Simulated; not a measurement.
`C#CC[SiH2]F` + `N[CH2][GeH3]` → `F[SiH2][GeH3]` + `C#CCCN`  (formal exchange of groups at the Si–C bond)

Gas-phase electronic energies from the program, PBE0-D4/def2-TZVP geometries. CCSD(T)/CBS is the MP2 limit (def2-TZVPP, def2-QZVPP) plus CCSD(T) − MP2 in def2-TZVPP, frozen cores. Functionals use def2-TZVPP. For Ge outer-core shells are correlated without core-valence functions, which leaves a few kJ/mol of doubt a bond. Scalar relativity is left out up to krypton. One conformer a species, not always the lowest.

`C#CC[SiH2]F`:

```xyz
10

C    -0.913    0.360    2.124
C    -0.155   -0.047    1.285
C     0.698   -0.489    0.206
Si   -0.022    0.177   -1.396
F     0.907   -0.298   -2.613
H    -1.569    0.708    2.886
H     0.746   -1.582    0.162
H     1.720   -0.118    0.333
H    -1.380   -0.370   -1.612
H    -0.032    1.657   -1.375
```

`N[CH2][GeH3]`:

```xyz
10

N    -0.797    0.346    1.266
C     0.176   -0.467    0.554
Ge    0.227    0.057   -1.340
H    -0.524    1.321    1.268
H    -0.876    0.058    2.234
H     1.199   -0.435    0.959
H    -0.143   -1.512    0.585
H     0.473    1.576   -1.432
H    -1.107   -0.272   -2.028
H     1.373   -0.672   -2.067
```

`F[SiH2][GeH3]`:

```xyz
8

F     0.864    0.217    2.104
Si   -0.060    0.762    0.909
Ge    0.041   -0.746   -0.929
H    -1.446    0.884    1.430
H     0.439    2.108    0.529
H     1.478   -0.870   -1.459
H    -0.854   -0.214   -2.061
H    -0.460   -2.141   -0.523
```

`C#CCCN`:

Cartesian coordinates in Å:
```
C -1.921 -2.031 -0.288
C -1.370 -0.986 -0.077
C -0.673 0.263 0.172
C 0.840 0.133 0.018
N 1.473 1.407 0.307
H -2.417 -2.955 -0.470
H -0.895 0.624 1.181
H -1.045 1.027 -0.521
H 1.060 -0.269 -0.982
H 1.202 -0.603 0.741
H 2.479 1.308 0.339
H 1.266 2.082 -0.420
```

CCSD(T)/CBS gives +1.6 kcal/mol.

Task: Another level gave +0.9 kcal/mol. Which?
A. PBE0/def2-TZVPP
B. ωB97M-V/def2-TZVPP
C. ωB97X-V/def2-TZVPP
D. MP2/def2-TZVPP

Result: C. ωB97X-V 0.9, PBE0 -0.2, MP2/def2-TZVPP 3.3, ωB97M-V 1.9 kcal/mol.

Largest T1 diagnostic among the species: 0.012.

In def2-TZVPP, CCSD(T) changes the Hartree–Fock value by +1.1 kcal/mol (the triples alone add +0.2 kcal/mol) and MP2 changes it by +2.8 kcal/mol.

CCSD(T)/CBS has its own doubt, a few kJ/mol and more with outer-core shells, so smaller differences from it don't rank the levels.

Wall-clock times of runs on species here (8 to 12 atoms): PBE0-D4/def2-TZVPP single point (4 runs), 2.1 to 3.8 s each; wB97X-V/def2-TZVPP single point (4 runs), 6 to 11 s each; wB97M-V/def2-TZVPP single point (4 runs), 7.5 to 15 s each; MP2/def2-QZVPP single point (4 runs), 15 to 34 s each; CCSD(T)/def2-TZVPP single point (4 runs), 46 s to 3.6 min each; PBE0-D4/def2-TZVP vibrational analysis (3 runs), 70 s to 2 min each. They ran on 2 to 4 threads of various Arm Neoverse and Intel Xeon processors (where recorded). Some hosts were shared, and the program was a development build.
